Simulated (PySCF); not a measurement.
Structure problem from calculated spectra and properties.

Formula: C6H6F; charge +1.

| Quantity | Value |
| --- | --- |
| 13C NMR | chemical shifts (computed TMS as zero) by class: 200.2 (2 C), 181.5 (1 C), 144.2 (2 C), 109.3 (1 C) ppm [GIAO PBE0/pcSseg-1] |
| Triplet | lowest triplet excitation (Tamm–Dancoff): 2.41 eV [TDA wB97X-D/def2-SVPD] |
| UV, first state | lowest singlet excitation: 3.91 eV (317 nm, f = 0.076) [TDDFT wB97X-D/def2-SVPD] |
| Polarisability | 62.6 au [wB97X-D/def2-SVPD] |
| 1H NMR | chemical shifts (computed TMS as zero) by class: 10.22 (2 H), 9.56 (1 H), 8.65 (2 H), 6.62 (1 H) ppm [GIAO PBE0/pcSseg-1] |
| UV, strongest line | among the 8 lowest singlet transitions: S7 at 7.34 eV (169 nm, f = 0.388) [TDDFT wB97X-D/def2-SVPD] |
| NMR, other nuclei | isotropic shieldings of nuclei other than C and H, by class: 369 (1 F) ppm [GIAO PBE0/pcSseg-1] |
| Rotational structure | rotational constants A, B, C: 5.275, 2.544, 1.754 GHz [GFN2-xTB] |

Gas-phase values; electronic properties from PySCF, density fitting. Levels stand in brackets. Geometry: GFN2-xTB; no solvent, vibrations or thermal averaging. NMR classes are plain means over equivalent atoms (diastereotopic ones count apart unless rotation or inversion swaps them), as if these changed places fast.

**Question.** Propose a structure and show how it fits.

**Answer.** Numbering: `[F:1][C@@H:2]1[CH:3]=[CH:4][CH:5]=[CH:6][CH+:7]1`. 6 carbons fall into 4 classes; from least to most shielded: carbon bonded to 2 C and H [C3/C7] (200.2 ppm, 2 C), carbon bonded to 2 C and H [C5] (181.5 ppm), carbon bonded to 2 C and H [C4/C6] (144.2 ppm, 2 C), sp3 C–F carbon [C2] (109.3 ppm). Hydrogen classes from least to most shielded: 2 H on 2 like atoms (carbon bonded to 2 C and H), C3/C7 (10.22 ppm), 1 H on a carbon bonded to 2 C and H, C5 (9.56 ppm), 2 H on 2 like atoms (carbon bonded to 2 C and H), C4/C6 (8.65 ppm), 1 H on an sp3 C–F carbon, C2 (6.62 ppm). The other shieldings belong to: 369 ppm, alkyl fluorine [F1]. S1 is mainly HOMO→LUMO (weight 0.93); the largest Löwdin shares of the orbital it empties are 0.21 on each of 2 atoms of one kind (carbon bonded to 2 C and H) and 0.20 on each of 2 atoms of one kind (carbon bonded to 2 C and H), of the orbital it fills 0.25 on a carbon bonded to 2 C and H and 0.20 on each of 2 atoms of one kind (carbon bonded to 2 C and H). The optimised geometry has point group Cs and is an asymmetric top. Structure: `F[C@@H]1C=CC=C[CH+]1`. Computed isomers that give other values at the same levels: `C=C(C)c1[cH+]c1F` (13C chemical shifts (computed TMS as zero) by class: 182.9 (1 C), 180.0 (1 C), 167.6 (1 C), 148.5 (1 C), 133.3 (1 C), 21.3 (1 C) ppm); `C=C(F)C[c+]1cc1` (13C chemical shifts (computed TMS as zero) by class: 194.1 (1 C), 179.4 (2 C), 156.9 (1 C), 114.5 (1 C), 38.0 (1 C) ppm); `FC1=CC[CH+]C=C1` (13C chemical shifts (computed TMS as zero) by class: 195.3 (1 C), 178.2 (1 C), 175.1 (1 C), 174.2 (1 C), 145.1 (1 C), 55.0 (1 C) ppm). The assignments are read from this structure; whether some other isomer fits the data as well wasn't checked. The mirror image fits equally.

Wall time of the runs with 13 atoms in the input: PBE0/pcSseg-1 NMR shielding (4 runs), 12 to 28 s each; TDDFT wB97X-D/def2-SVPD, 26 s. They ran on one thread of various Arm Neoverse and Intel Xeon processors. This isn't a like-for-like benchmark. The hosts were shared, so the times are rough.
